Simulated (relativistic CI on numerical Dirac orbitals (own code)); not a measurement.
Sensitivity of the levels of Mc⁶⁰⁺ to α and to the nuclear radius

Calculated at this level of theory: Dirac-Coulomb-Breit CI, separate exchange-only KLI orbitals for each configuration, derivatives by finite differences, unscaled Slater integrals, QED left out (own radial code, finite nucleus).

Configurations in the expansion (outside the closed core [Ar] 3d10 4p6 4d10): 4s²4f⁹, 4s4f¹⁰, 4f¹¹, 4f¹⁰5s, 4f⁹5s². Levels of other configurations are missing.

With x = (α/α₀)² − 1 an excitation energy changes as ω = ω₀ + qx; K = 2q/ω₀ is the relative enhancement. Terms are leading LS components, so labels can repeat. The field-shift factor is F = δν/δ⟨r²⟩ for the transition from the lowest level.

Lowest level 4s²4f⁹ ⁴I°15/2.

```csv
Level,ω₀ (cm⁻¹),q (cm⁻¹),K,F (GHz/fm²)
4s²4f⁹ ⁴F°9/2,48369,4991,0.206,5.34
4s²4f⁹ ⁴G°11/2,68168,9651,0.283,9.32
4s²4f⁹ ²P°3/2,86139,6667,0.155,8.9
4s²4f⁹ ²D°5/2,150858,16590,0.22,18.9
4s²4f⁹ ²F°7/2,181981,32220,0.354,27.5
4s²4f⁹ ⁶H°13/2,346978,350700,2.02,171
4s²4f⁹ ⁶H°15/2,353979,337600,1.91,167
4s²4f⁹ ⁶F°11/2,381139,354800,1.86,176
4s²4f⁹ ⁴F°7/2,387818,352300,1.82,175
4s²4f⁹ ⁴K°17/2,392633,332500,1.69,170
4s²4f⁹ ⁶F°9/2,393056,354900,1.81,176
4s²4f⁹ ⁴M°21/2,397471,325900,1.64,169
4s²4f⁹ ⁴L°19/2,401677,328900,1.64,170
4s²4f⁹ ⁴D°1/2,412410,353600,1.71,177
4s²4f⁹ ⁴D°5/2,420744,355400,1.69,179
4s²4f⁹ ⁴H°13/2,436760,341600,1.56,177
4s²4f⁹ ²I°11/2,443765,343500,1.55,177
4s²4f⁹ ²H°9/2,448261,346800,1.55,179
4s²4f⁹ ²K°15/2,458478,336000,1.47,177
4s²4f⁹ ⁴G°5/2,461595,361500,1.57,185
4s²4f⁹ ⁴P°3/2,464206,351200,1.51,181
4s²4f⁹ ²H°9/2,472343,343400,1.45,180
4s²4f⁹ ²F°7/2,474622,345200,1.45,180
```

At this charge energies of transitions that change n are usually good to better than 1 %, and those within a shell (Δn = 0) to a few per cent.
